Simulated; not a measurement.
Consider the formal exchange of groups at a B–C bond: `CB([SiH3])Cl` + `CC(C)(O)F` → `OB([SiH3])Cl` + `CC(C)(C)F`.

Computed with an electronic-structure code on PBE0-D4/def2-TZVP structures; ΔE is electronic, products minus reactants. CCSD(T)/CBS adds triple-zeta CCSD(T) − MP2 to the extrapolated MP2 energy (def2 sets, frozen cores). Functionals use def2-TZVPP. B3LYP here is the variant with VWN-RPA as its local correlation; programs differ in this. One conformer a species, not always the lowest.

`CB([SiH3])Cl`:

Cartesian coordinates in Å:
```
C 1.519 0.026 0.483
B 0.036 -0.432 0.497
Si -1.399 0.269 -0.750
Cl -0.483 -1.655 1.650
H 1.595 1.117 0.422
H 1.971 -0.339 -0.450
H 2.117 -0.339 1.320
H -2.109 -0.856 -1.417
H -0.848 1.173 -1.799
H -2.398 1.038 0.045
```

`CC(C)(O)F`:

```xyz
12

C     0.103   -1.032    0.754
C     0.224    0.001   -0.344
C    -0.870    1.039   -0.344
O     1.435    0.666   -0.311
F     0.144   -0.697   -1.555
H    -0.849   -1.560    0.679
H     0.907   -1.767    0.664
H     0.169   -0.551    1.730
H    -1.841    0.558   -0.456
H    -0.711    1.726   -1.175
H    -0.852    1.602    0.590
H     2.140    0.016   -0.232
```

`OB([SiH3])Cl`:

Z-matrix (Å, degrees):
```
Si
B 1 2.023
H 1 1.488 2 109.2
H 1 1.488 2 109.2 3 -118.0
H 1 1.486 2 112.1 3 121.0
Cl 2 1.779 1 119.0 3 59.3
O 2 1.343 1 121.8 3 -120.7
H 7 0.965 2 113.9 1 180.0
```

`CC(C)(C)F`:

Z-matrix (Å, degrees):
```
C
C 1 1.514
H 1 1.092 2 110.5
H 1 1.092 2 110.3 3 120.0
H 1 1.092 2 110.3 3 -120.0
C 2 1.514 1 112.1 3 -63.5
C 2 1.514 1 112.1 3 63.5
F 2 1.406 1 106.7 3 -180.0
H 6 1.092 2 110.3 1 -176.5
H 6 1.092 2 110.3 1 -56.5
H 6 1.092 2 110.5 1 63.5
H 7 1.092 2 110.5 1 -63.5
H 7 1.092 2 110.4 1 176.5
H 7 1.092 2 110.3 1 56.5
```

(1) Is it downhill or uphill in electronic energy at CCSD(T)/CBS, and by how much? (An estimate is asked.)

(2) What do these levels give: r2SCAN-D4, PBE0-D4, r2SCANh-D4, PBE-QIDH, r2SCAN, PBE0, B3LYP, LC-ωPBE, CCSD/def2-SVP, HF/def2-TZVPP, MP2/def2-TZVPP, HF/CBS(def2)? (An estimate is asked.)

Largest T1 diagnostic among the species: 0.013.

Answers

(1) Computed: Downhill: ΔE = -1.46 eV.

(2) The calculation gave: r2SCAN-D4 -1.39, PBE0-D4 -1.38, r2SCANh-D4 -1.40, PBE-QIDH -1.43, r2SCAN -1.39, PBE0 -1.38, B3LYP -1.42, LC-ωPBE -1.39, CCSD/def2-SVP -1.51, HF/def2-TZVPP -1.43, MP2/def2-TZVPP -1.51, HF/CBS(def2) -1.44 eV.

At CCSD(T), def2-SVP lies −0.05 eV from the extrapolated value and def2-TZVPP +0.01 eV. Leaving LDA and LC-ωPBE aside and taking each functional with its dispersion term where it has one, the values, not all of them listed here, spread over 0.09 eV, from B2PLYP to PBE-D4.

Wall-clock times of runs on species here (8 to 14 atoms): LC-wPBE/def2-TZVPP single point (2 runs), 2.3 to 2.7 s each; PBE0-D4/def2-TZVPP single point (4 runs), 2.5 to 6.5 s each; r2SCANh-D4/def2-TZVPP single point (4 runs), 4.1 to 8.5 s each; CCSD(T)/def2-SVP single point (4 runs), 1.8 to 6.5 s each; PBE0-D4/def2-TZVP relaxation (4 runs), 16 s to 4.2 min each; CCSD(T)/def2-TZVPP single point (4 runs), 57 s to 3.3 min each. They ran on 2 to 4 threads of various AMD EPYC and Arm Neoverse processors (where recorded). Some hosts were shared, and the program was a development build.
